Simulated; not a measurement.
Born–Oppenheimer molecular dynamics of ClH5InNOSi (10 atoms, charge 0, multiplicity 1). It starts at the highest image of a converged band. Of that band: Neighbouring images differ by up to 1.6 eV, so the band resolves the path poorly. A vibrational analysis at the climbing image gives one clearly imaginary mode, 1520i cm⁻¹: a first-order saddle point.

Method: RKS PBE0-D4/def2-SVP.

* ensemble: NVE (velocity Verlet)
* time step: 0.5 fs
* steps asked: 200
* starting velocities drawn for: 100 K
* seed: 4038

Frames 5 fs apart, positions in Å, forces in eV/Å.

Velocities at 0 fs (Å/ps):

```
N -1.22 -1.50 2.38
In -0.46 -0.04 -0.38
Cl 0.63 0.66 0.86
O -0.54 3.05 0.93
Si 0.59 -2.84 -1.65
H 11.95 19.45 3.45
H 5.59 13.68 -1.47
H 11.00 3.30 16.42
H 8.59 -1.05 -6.21
H 1.64 -2.31 -0.75
```

```xyz
10
Properties=species:S:1:pos:R:3:forces:R:3 time_fs=0 energy_less_start_eV=0.000 T=100
N -1.628 1.584 1.651 0.00 0.00 0.00
In -0.061 0.930 0.552 0.00 0.00 0.00
Cl 1.704 2.335 -0.101 0.00 0.00 0.00
O -0.040 -0.900 -0.365 0.00 0.00 0.00
Si 0.829 -1.922 -1.592 0.00 0.00 0.00
H -1.413 2.355 2.280 0.00 0.00 0.00
H -2.127 0.865 2.169 0.00 0.00 0.00
H -0.600 -1.913 -0.774 0.00 0.00 0.00
H 2.184 -2.275 -1.035 0.00 0.00 0.00
H 1.152 -1.058 -2.784 0.00 0.00 0.00
10
Properties=species:S:1:pos:R:3:forces:R:3 time_fs=5 energy_less_start_eV=-0.007 T=107
N -1.629 1.586 1.663 -0.08 -0.45 -0.13
In -0.063 0.930 0.550 -0.12 0.31 0.22
Cl 1.707 2.338 -0.097 -0.07 -0.07 0.02
O -0.043 -0.886 -0.361 0.07 -0.67 -0.34
Si 0.833 -1.937 -1.601 0.40 -0.27 -0.22
H -1.380 2.376 2.246 -0.07 0.13 0.25
H -2.137 0.879 2.208 0.28 0.35 -0.18
H -0.557 -1.883 -0.679 -0.25 0.45 0.35
H 2.215 -2.274 -1.067 -0.15 0.14 0.02
H 1.159 -1.067 -2.787 -0.02 0.08 0.02
10
Properties=species:S:1:pos:R:3:forces:R:3 time_fs=10 energy_less_start_eV=-0.231 T=323
N -1.629 1.586 1.672 0.72 1.12 -0.18
In -0.066 0.930 0.549 -0.15 0.72 0.49
Cl 1.710 2.341 -0.092 -0.18 -0.18 0.03
O -0.044 -0.883 -0.363 0.44 -0.68 -0.49
Si 0.840 -1.954 -1.612 0.28 -0.81 -0.93
H -1.366 2.406 2.247 -0.27 -0.58 -0.33
H -2.119 0.921 2.240 -0.29 -0.52 0.40
H -0.575 -1.743 -0.497 -0.78 0.44 0.69
H 2.223 -2.239 -1.090 0.17 0.28 0.20
H 1.163 -1.055 -2.785 0.05 0.20 0.13
10
Properties=species:S:1:pos:R:3:forces:R:3 time_fs=15 energy_less_start_eV=-0.605 T=684
N -1.623 1.593 1.678 -0.65 -1.28 0.09
In -0.069 0.932 0.549 0.16 0.94 0.47
Cl 1.711 2.342 -0.088 -0.24 -0.22 0.04
O -0.038 -0.887 -0.371 -0.91 -1.40 0.04
Si 0.849 -1.977 -1.629 -0.03 -0.83 -0.59
H -1.387 2.389 2.234 0.24 0.80 0.47
H -2.113 0.918 2.300 0.50 0.48 -0.67
H -0.774 -1.533 -0.168 0.98 1.00 -0.23
H 2.259 -2.140 -1.071 -0.05 0.32 0.14
H 1.176 -0.999 -2.752 0.02 0.19 0.24
10
Properties=species:S:1:pos:R:3:forces:R:3 time_fs=20 energy_less_start_eV=-0.469 T=553
N -1.620 1.593 1.685 0.69 1.58 -0.09
In -0.071 0.936 0.549 0.75 1.21 0.14
Cl 1.711 2.342 -0.083 -0.26 -0.19 0.06
O -0.041 -0.905 -0.378 -0.10 0.69 0.44
Si 0.858 -2.007 -1.653 0.34 -0.32 -0.14
H -1.387 2.441 2.251 -0.18 -0.88 -0.65
H -2.058 0.936 2.291 -0.50 -0.81 0.63
H -0.821 -1.203 0.095 -0.16 -1.35 -0.57
H 2.280 -1.969 -1.021 -0.42 0.05 -0.01
H 1.190 -0.900 -2.664 -0.16 0.01 0.18
10
Properties=species:S:1:pos:R:3:forces:R:3 time_fs=25 energy_less_start_eV=-0.203 T=297
N -1.614 1.601 1.692 -0.71 -2.01 -0.25
In -0.072 0.943 0.550 0.98 1.06 -0.24
Cl 1.709 2.341 -0.078 -0.24 -0.16 0.07
O -0.051 -0.918 -0.376 -1.71 0.90 1.84
Si 0.870 -2.040 -1.677 0.33 0.40 0.11
H -1.395 2.420 2.209 0.30 1.00 0.74
H -2.040 0.886 2.320 0.40 0.81 -0.57
H -0.830 -1.107 0.214 0.94 -1.52 -1.60
H 2.216 -1.789 -0.968 -0.06 -0.32 0.03
H 1.168 -0.799 -2.539 -0.24 -0.17 -0.13
10
Properties=species:S:1:pos:R:3:forces:R:3 time_fs=30 energy_less_start_eV=-0.528 T=611
N -1.611 1.596 1.696 0.72 1.44 -0.26
In -0.071 0.952 0.550 0.50 0.10 -0.36
Cl 1.705 2.339 -0.072 -0.20 -0.16 0.03
O -0.076 -0.917 -0.357 -0.11 0.65 0.29
Si 0.885 -2.070 -1.700 0.15 1.17 0.46
H -1.375 2.464 2.229 -0.26 -1.00 -0.50
H -1.994 0.913 2.312 -0.45 -0.61 0.71
H -0.778 -1.378 0.088 -0.58 -0.82 0.10
H 2.137 -1.681 -0.909 0.32 -0.49 -0.02
H 1.093 -0.738 -2.446 -0.10 -0.28 -0.44
10
Properties=species:S:1:pos:R:3:forces:R:3 time_fs=35 energy_less_start_eV=-0.345 T=434
N -1.605 1.597 1.697 -0.54 -1.40 0.05
In -0.069 0.961 0.550 0.00 -0.65 -0.23
Cl 1.700 2.336 -0.066 -0.07 -0.12 -0.05
O -0.114 -0.914 -0.326 -1.19 -2.07 0.16
Si 0.901 -2.090 -1.719 0.20 1.56 0.79
H -1.377 2.417 2.216 0.25 0.90 0.52
H -1.990 0.904 2.364 0.27 0.45 -0.59
H -0.689 -1.720 -0.122 0.68 2.11 0.21
H 2.122 -1.686 -0.860 0.23 -0.47 -0.34
H 0.999 -0.743 -2.455 0.18 -0.33 -0.52
10
Properties=species:S:1:pos:R:3:forces:R:3 time_fs=40 energy_less_start_eV=-0.214 T=307
N -1.601 1.591 1.699 0.28 1.03 0.34
In -0.067 0.968 0.549 -0.26 -1.09 -0.18
Cl 1.695 2.331 -0.060 0.10 -0.03 -0.14
O -0.161 -0.928 -0.294 1.22 0.90 -0.77
Si 0.919 -2.096 -1.732 -0.18 1.06 0.68
H -1.358 2.442 2.240 -0.18 -0.61 -0.47
H -1.969 0.922 2.360 -0.17 -0.40 0.15
H -0.567 -1.784 -0.255 -1.35 -0.61 0.99
H 2.164 -1.795 -0.886 0.20 -0.07 -0.37
H 0.945 -0.822 -2.579 0.35 -0.18 -0.22
10
Properties=species:S:1:pos:R:3:forces:R:3 time_fs=45 energy_less_start_eV=-0.318 T=407
N -1.596 1.591 1.704 -0.16 -0.40 -0.08
In -0.065 0.973 0.548 -0.50 -1.22 -0.07
Cl 1.690 2.327 -0.056 0.27 0.09 -0.21
O -0.196 -0.940 -0.273 0.78 -0.76 -0.89
Si 0.935 -2.094 -1.739 -0.87 0.34 0.59
H -1.354 2.423 2.220 0.02 0.36 0.31
H -1.966 0.892 2.352 0.04 0.12 -0.14
H -0.660 -1.808 -0.179 -0.09 1.15 0.51
H 2.253 -1.922 -0.998 0.17 0.32 -0.20
H 0.971 -0.944 -2.755 0.34 0.00 0.20
10
Properties=species:S:1:pos:R:3:forces:R:3 time_fs=50 energy_less_start_eV=-0.403 T=489
N -1.592 1.590 1.710 -0.09 -0.06 0.21
In -0.065 0.976 0.546 -0.56 -1.16 -0.02
Cl 1.687 2.323 -0.053 0.40 0.19 -0.25
O -0.215 -0.958 -0.267 0.73 -0.17 -0.52
Si 0.944 -2.089 -1.741 -0.70 -0.40 0.43
H -1.360 2.433 2.239 -0.15 -0.21 0.06
H -1.967 0.866 2.331 0.08 0.35 -0.13
H -0.837 -1.656 0.037 0.49 0.79 -0.19
H 2.372 -1.978 -1.158 -0.28 0.44 -0.03
H 1.073 -1.066 -2.887 0.08 0.22 0.45
10
Properties=species:S:1:pos:R:3:forces:R:3 time_fs=55 energy_less_start_eV=-0.229 T=321
N -1.589 1.589 1.715 0.18 0.69 -0.08
In -0.065 0.977 0.545 -0.39 -0.92 -0.07
Cl 1.687 2.321 -0.051 0.45 0.26 -0.26
O -0.222 -0.972 -0.267 1.27 1.48 -0.34
Si 0.947 -2.087 -1.740 -0.35 -0.83 0.12
H -1.392 2.420 2.283 -0.03 -0.24 -0.19
H -1.970 0.879 2.313 -0.32 -0.43 0.37
H -0.935 -1.402 0.211 -0.12 -0.71 -0.24
H 2.433 -1.936 -1.319 -0.37 0.29 0.39
H 1.193 -1.135 -2.921 -0.33 0.42 0.30
```

Of the whole run (100 fs, mean temperature of the second half 397 K): The conserved energy stayed within 0.14 meV per atom of its start (net change 0.011 meV per atom), so the integration is sound. The kinetic energy rose, since the run started high on the potential surface and went downhill. A run of 0.1 ps of so small a system gives no equilibrium averages. The orbitals stay closed-shell, which can raise the energy where a bond breaks towards radicals; this wasn't checked here.

Time of the run: 7.8 min on 2 threads of INTEL(R) XEON(R) PLATINUM 8581C CPU @ 2.30GHz (Emerald Rapids) (shared host), peak memory 0.31 GiB.
